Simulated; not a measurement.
GaMe2(AsH2) (C₂H₈AsGa). Total charge 0; triplet. Geometry PBE-D4/def2-SVP, that of the neutral singlet; atoms count from 1.

Cartesian coordinates in Å:
```
Ga 0.039 -0.064 0.153
C 0.124 -1.382 -1.331
H 0.498 -2.356 -0.951
H 0.781 -1.048 -2.158
H -0.893 -1.564 -1.736
C 1.068 1.634 0.095
H 0.882 2.287 0.970
H 0.817 2.194 -0.830
H 2.154 1.404 0.049
As -1.223 -0.644 2.175
H -1.859 0.759 2.219
H -2.386 -1.220 1.346
```

At PBE0-D4/def2-TZVP a singlet of charge 0 lies 4.04 eV below the triplet at the same geometry.

Problem. Estimate the Mulliken populations from the PBE0/def2-TZVP orbitals of the program.

Solution. 
```csv
atom,charge (e),spin (α − β)
Ga1,-0.01,1.06
C2,-0.52,0.04
H3,0.15,0.00
H4,0.15,0.01
H5,0.15,0.00
C6,-0.51,0.05
H7,0.13,0.00
H8,0.15,0.01
H9,0.15,0.01
As10,-0.04,0.81
H11,0.10,0.00
H12,0.09,0.01
```
Mulliken values depend strongly on the basis.

Problem. Where does the spin sit?

Solution. Summed by element: Ga 1.06, C 0.10, H 0.04, As 0.81, of 2 unpaired in all. Largest on single atoms: Ga1 1.06, As10 0.81, C6 0.05.

Problem. And the Mayer bond orders between heavy atoms (over 0.3)?

Solution. Ga1–C2 0.91 (1.99 Å); Ga1–C6 0.94 (1.99 Å); Ga1–As10 0.72 (2.45 Å).
